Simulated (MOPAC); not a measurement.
Isomers of C2H6OS, B3LYP-D3(BJ)/def2-TZVP minima; one conformer of each, the lowest of an xTB search, which can miss the lowest at this level.

A: CS(C)=O

B: COSC

Programs: MOPAC for PM7 (differences of heats of formation). Each number belongs to the level named beside it.

Q: Order them by electronic energy (lowest first) at the level PM7.

A: A (0.00 kcal/mol), B (2.66 kcal/mol)
